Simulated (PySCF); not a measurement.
Mapped SMILES: `[F:1][C:2]([Cl:3])([Cl:4])[C@@H:5]1[CH2:6][O:7]1`; H(Xn) means a hydrogen on atom n. Ha(C6) is cis to C2 on the ring; Hb(C6) is trans to C2 on the ring.

Geometry: PBE0-D3(BJ)/def2-SVP; GIAO absolute shieldings from PySCF, gas phase, non-relativistic, averaged over equivalent atoms.

At PBE0/def2-SVP (121 basis functions, 16 s wall time on 1 thread of an Arm Neoverse N1, shared host):
```json
{"atoms": "F1", "σ (ppm)": "270.7"}
{"atoms": "C2", "σ (ppm)": "58.6"}
{"atoms": "C5", "σ (ppm)": "139.8"}
{"atoms": "C6", "σ (ppm)": "152.4"}
{"atoms": "Cl4", "σ (ppm)": "635.9"}
{"atoms": "Cl3", "σ (ppm)": "690.2"}
{"atoms": "O7", "σ (ppm)": "302.0"}
{"atoms": "H(C5)", "σ (ppm)": "28.41"}
{"atoms": "Ha(C6)", "σ (ppm)": "28.81"}
{"atoms": "Hb(C6)", "σ (ppm)": "29.00"}
```

What do these become at LC-wPBE/pcSseg-1?

## Answers


```csv
atoms,σ at LC-wPBE/pcSseg-1,change
F1,260.0,-10.7
C2,58.6,+0.0
C5,132.9,-6.9
C6,145.5,-6.9
Cl4,562.0,-73.9
Cl3,621.2,-69.0
O7,302.7,+0.7
H(C5),28.16,-0.25
Ha(C6),28.68,-0.13
Hb(C6),28.67,-0.33
```

The largest change is at Cl4 (chlorine bonded to C). Cost: 148 basis functions, 21 s wall time on 1 thread of an Arm Neoverse V2, shared host. The order of the carbon signals is the same at both levels.

Carbons that carry Cl, above all several Cl atoms, come out too deshielded, partly because spin–orbit coupling is missing.
